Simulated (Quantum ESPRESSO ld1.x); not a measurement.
All-electron atom: Md VII in [Rn] 5f9.

Calculated with ld1.x of Quantum ESPRESSO 7.5: Dirac Kohn-Sham, relativistic LDA (MacDonald-Vosko exchange, VWN5 correlation), spin-unpolarised, spherical densities, point nucleus; open shells fill j = l - 1/2 first.

Energy parts (hartree):
total: -35734.78
kinetic: 46463.16
electron-nucleus: -94588.24
Hartree: 12843.47
exchange-correlation: -453.17

Orbitals (lengths in bohr, moments of r in powers of bohr):
| orbital | occ. | eigenvalue (hartree) | <r> | <r^2> |
|---|---|---|---|---|
| 1s1/2 | 2 | -5332.3622 | 0.01184 | 0.0001999 |
| 2s1/2 | 2 | -1036.3940 | 0.04879 | 0.002898 |
| 2p1/2 | 2 | -1001.6913 | 0.03899 | 0.001955 |
| 2p3/2 | 4 | -778.9374 | 0.05048 | 0.003109 |
| 3s1/2 | 2 | -271.7579 | 0.1277 | 0.01884 |
| 3p1/2 | 2 | -256.1693 | 0.1193 | 0.01677 |
| 3p3/2 | 4 | -203.5041 | 0.1398 | 0.02277 |
| 3d3/2 | 4 | -180.1271 | 0.1198 | 0.01685 |
| 3d5/2 | 6 | -170.0376 | 0.1257 | 0.01842 |
| 4s1/2 | 2 | -75.2106 | 0.2752 | 0.08568 |
| 4p1/2 | 2 | -68.0284 | 0.2721 | 0.08451 |
| 4p3/2 | 4 | -53.6385 | 0.3112 | 0.1100 |
| 4d3/2 | 4 | -42.6118 | 0.3042 | 0.1066 |
| 4d5/2 | 6 | -40.0609 | 0.3153 | 0.1143 |
| 4f5/2 | 6 | -25.4550 | 0.2971 | 0.1025 |
| 4f7/2 | 8 | -24.7383 | 0.3024 | 0.1061 |
| 5s1/2 | 2 | -19.8791 | 0.5563 | 0.3463 |
| 5p1/2 | 2 | -16.8977 | 0.5723 | 0.3681 |
| 5p3/2 | 4 | -13.0872 | 0.6528 | 0.4783 |
| 5d3/2 | 4 | -8.7841 | 0.7075 | 0.5677 |
| 5d5/2 | 6 | -8.2118 | 0.7339 | 0.6107 |
| 5f5/2 | 6 | -3.3641 | 0.9358 | 1.027 |
| 5f7/2 | 3 | -3.2671 | 0.9559 | 1.071 |
| 6s1/2 | 2 | -5.2265 | 1.173 | 1.531 |
| 6p1/2 | 2 | -4.2587 | 1.271 | 1.801 |
| 6p3/2 | 4 | -3.5191 | 1.464 | 2.385 |
| 6d3/2 | 0 | -2.3402 | 1.794 | 3.595 |
| 6d5/2 | 0 | -2.2587 | 1.855 | 3.839 |
| 7s1/2 | 0 | -2.0754 | 2.377 | 6.242 |

The highest occupied level is 5f7/2 at -88.901 eV. For comparison, the ionisation energy in NIST's Atomic Spectra Database is 96 eV (theoretical). In exact Kohn-Sham theory the highest level is minus the ionisation energy, but local and semilocal functionals leave it too shallow, through self-interaction and a potential that decays too fast; potentials with the right tail come closer. The density falls to 0.001 e/bohr^3 at r = 2.92 bohr.

Run on one thread of a shared host, so times are rough (Intel(R) Xeon(R) Processor @ 2.60GHz): 0.94 s of CPU time, 1 s wall, 34 iterations on 2153 mesh points.

Beside tabulated values, note that spin-unpolarised runs miss the spin-polarisation part of the exchange energy of open shells.
